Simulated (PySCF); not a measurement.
Here is a job for PySCF.
```python
from pyscf import gto, scf, dft, solvent

mol = gto.M(
    atom='''
C    -0.00000000   -0.00000000   -0.17147693
H     0.00000000    0.00000000    1.02886157
''',
    basis='def2-svpd',
    charge=1,
    verbose=4,
)

mf = dft.RKS(mol)
mf.xc = 'b3lyp'
mf = mf.PCM()
mf.with_solvent.method = 'IEF-PCM'
mf.with_solvent.eps = 1.8819
mf.kernel()
```

Give the HOMO energy at the level B3LYP/def2-SVPD, IEF-PCM(n-hexane) (PySCF).

-16.25 eV

Predict the Mulliken (on the basis functions themselves) charges in atom order from B3LYP/def2-SVPD, IEF-PCM(n-hexane).

C1 0.75, H2 0.25

What total energy does B3LYP/def2-SVPD, IEF-PCM(n-hexane) give?

-38.1063 Eh

What HOMO-LUMO gap does B3LYP/def2-SVPD, IEF-PCM(n-hexane) give?

4.68 eV

Estimate the nuclear repulsion energy that B3LYP/def2-SVPD, IEF-PCM(n-hexane) returns for this input.

2.6451 Eh
